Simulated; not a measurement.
All-electron atom: P III in [Ne] 3s2 3p1. All-electron calculation, non-relativistic Kohn-Sham, OLYP, spin-unpolarised, spherical densities, point nucleus. Program: a radial shooting solver on a logarithmic mesh with Libxc functionals.

Radial electron density D(r) = 4 pi r^2 rho(r):

```
   r/bohr * D(r) (the largest magnitude, 17.1, reaches the edge; | marks zero)
 0.004947 | *
 0.006441 |  *
 0.008388 |    *
  0.01092 |       *
  0.01422 |           *
  0.01852 |                *
  0.02411 |                        *
   0.0314 |                                 *
  0.04056 |                                          *
  0.05281 |                                                  *
  0.06877 |                                                      *
  0.08955 |                                                   *
   0.1166 |                                           *
   0.1518 |                                   *
   0.1977 |                                  *
   0.2574 |                                          *
   0.3352 |                                                  *
    0.433 |                                                *
   0.5638 |                                   *
   0.7342 |                  *
    0.956 |        *
    1.245 |      *
    1.621 |      *
    2.111 |   *
    2.748 | *
    3.579 *
    4.623 *
    6.019 *
```

D(r) has 3 maxima, at r = 0.0704, 0.372, 1.47 bohr, and minima at 0.178, 1.23 bohr, inside which lie 2.18, 10.43 electrons.

The calculation behind this took 0.06 s of wall time on one thread (processor not recorded).
